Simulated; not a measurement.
Correlation energies from several functionals, in hartree. Species: F2+ [He] 2s2 2p3; Ge4+ [Ar] 3d10. Calculated with a radial shooting solver on a logarithmic mesh with Libxc functionals: non-relativistic Kohn-Sham, PBE, spin-polarised, spherical densities, point nucleus. Every spin shell is full or empty, so the densities are truly spherical. Functionals are evaluated on that one density, not self-consistently.

| functional | F2+ | Ge4+ |
|---|---|---|
| PW92 | -0.48652 | -2.6717 |
| PZ | -0.47839 | -2.6679 |
| Wigner | -0.27791 | -1.5131 |
| Chachiyo | -0.47055 | -2.6340 |
| PBEsol | -0.23476 | -1.6082 |
| AM05 | -0.43483 | -2.4679 |
| OP (B88) | -0.22042 | -1.3753 |
| TPSS | -0.19976 | -1.4116 |
| revTPSS | -0.20707 | -1.4299 |
| SCAN | -0.19598 | -1.4008 |
| B95 | -0.22197 | -1.7066 |

Of two timed runs behind this, the shorter took 0.08 s of wall time and the longer 0.14 s, on one thread (processor not recorded).
